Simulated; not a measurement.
Reactions of CH$_{7}$ClSSi$_{2}$, SMILES `S[SiH2][SiH2]CCl`.

Gas-phase electronic energies from the program, PBE0-D4/def2-TZVP geometries. CCSD(T)/CBS is the MP2 limit (def2-TZVPP, def2-QZVPP) plus CCSD(T) − MP2 in def2-TZVPP, frozen cores. This one scheme is used for every species. DFT in def2-TZVPP. For Br, Ge outer-core shells are correlated without core-valence functions, which leaves a few kJ/mol of doubt a bond. Scalar relativity is left out up to krypton. Each species was taken in one conformer, which may not be the lowest.

```json
{"reaction": "`S[SiH2][SiH2]CCl` + `C[SiH2]F` → `[SiH3][SiH2]S` + `C[SiH](F)CCl`", "CCSD(T)/CBS(def2) (kJ/mol)": "-13"}
{"reaction": "`S[SiH2][SiH2]CCl` + HBr → `ClC[SiH2]Br` + `[SiH3]S`", "CCSD(T)/CBS(def2) (kJ/mol)": "?"}
{"reaction": "`S[SiH2][SiH2]CCl` + H₂O → `O[SiH2][SiH2]CCl` + H₂S", "CCSD(T)/CBS(def2) (kJ/mol)": "-19"}
{"reaction": "`S[SiH2][SiH2]CCl` + PH₃ → `P[SiH2]CCl` + `[SiH3]S`", "CCSD(T)/CBS(def2) (kJ/mol)": "-23"}
{"reaction": "`S[SiH2][SiH2]CCl` + `[F][ZnH]` → `F[SiH2][SiH2]S` + `Cl[CH2][ZnH]`", "CCSD(T)/CBS(def2) (kJ/mol)": "-22"}
{"reaction": "`S[SiH2][SiH2]CCl` + `O[SiH2][GeH3]` → `S[SiH2][GeH3]` + `O[SiH2][SiH2]CCl`", "CCSD(T)/CBS(def2) (kJ/mol)": "1"}
{"reaction": "`S[SiH2][SiH2]CCl` + `C=CCOCF` → `C=C[SiH2][SiH2]S` + `FCOCCCl`", "CCSD(T)/CBS(def2) (kJ/mol)": "-13"}
{"reaction": "`S[SiH2][SiH2]CCl` + `CCC(N)=O` → `NC(=O)[SiH2]CCl` + `CC[SiH2]S`", "CCSD(T)/CBS(def2) (kJ/mol)": "?"}
{"reaction": "`S[SiH2][SiH2]CCl` + H–F → `F[SiH2][SiH2]S` + `CCl`", "CCSD(T)/CBS(def2) (kJ/mol)": "-128"}
{"reaction": "`S[SiH2][SiH2]CCl` + `O[SiH2]O[SiH](F)F` → `O[SiH2][SiH2]CCl` + `F[SiH](F)O[SiH2]S`", "CCSD(T)/CBS(def2) (kJ/mol)": "?"}
```

(1) Fill in the missing values. (Best estimate.)

Largest T1 diagnostic: 0.018, for `[F][ZnH]`.

## Answers

(1) The calculation gave: `S[SiH2][SiH2]CCl` + HBr → `ClC[SiH2]Br` + `[SiH3]S`: -95.4 kJ/mol; `S[SiH2][SiH2]CCl` + `CCC(N)=O` → `NC(=O)[SiH2]CCl` + `CC[SiH2]S`: +1.5 kJ/mol; `S[SiH2][SiH2]CCl` + `O[SiH2]O[SiH](F)F` → `O[SiH2][SiH2]CCl` + `F[SiH](F)O[SiH2]S`: +24.4 kJ/mol.

Wall times of runs on species here (2 to 13 atoms): PBE0-D4/def2-TZVPP single point (27 runs), 0.15 to 8.5 s each on 2 to 4 threads, plus one NVIDIA H100 GPU for one of the runs; CCSD(T)/def2-TZVPP single point (25 runs), 0.25 s to 7.5 min each on 2 to 4 threads, plus one NVIDIA H100 GPU for 2 of the runs. They ran on various AMD EPYC, Arm Neoverse and Intel Xeon processors (where recorded). Some hosts and some GPUs were shared with other jobs. The program was a development build.
